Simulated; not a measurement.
Someone proposes this structure and relaxes it. Disilazane (intended: SMILES [SiH3]N[SiH3]), torsions set: Si1-N2-Si3-H8 = 180 deg, H4-Si1-N2-Si3 = 60 deg.

```xyz
10

Si     1.1100     0.3335     1.0601
N     -0.3284     0.5087     0.1106
Si    -1.0276    -0.5738    -1.0461
H      2.2015     0.1910     0.0952
H      1.2351     1.5424     1.8689
H      1.0587    -0.8469     1.9322
H     -0.6354     1.4635     0.0086
H     -2.2630    -0.0403    -1.6336
H     -1.3192    -1.7992    -0.3023
H     -0.0314    -0.7789    -2.0934
```
Charge 0, spin multiplicity 1.

Where does a relaxation with PBE/def2-TZVP, restricted take it?

After 17 energy evaluations the energy has fallen by 0.192 eV and the intended bonds are there. The end point (Cs): minimum. The set torsions now read 140, 100°.

Final geometry:
Distances (Å): Si1–N2 1.740, Si1–H4 1.500, Si1–H5 1.497, Si1–H6 1.493, N2–Si3 1.740, N2–H7 1.019, Si3–H8 1.497, Si3–H9 1.493, Si3–H10 1.500; angles (°): N2–Si1–H4 113.4, N2–Si1–H5 110.1, N2–Si1–H6 107.3, H4–Si1–H5 107.2, H4–Si1–H6 108.6, H5–Si1–H6 110.2, Si1–N2–Si3 128.7, Si1–N2–H7 115.4, Si3–N2–H7 115.4, N2–Si3–H8 110.1, N2–Si3–H9 107.3, N2–Si3–H10 113.4, H8–Si3–H9 110.2, H8–Si3–H10 107.2, H9–Si3–H10 108.6.

Bonds are judged by distance (1.2 times the sum of covalent radii, 1.32 for bridging hydrogen, 1.5 where pieces are held stiffly; atoms across a flat four-ring of two O, N, S or halogen bridges, and doubly bridged s-block atoms, are not joined).
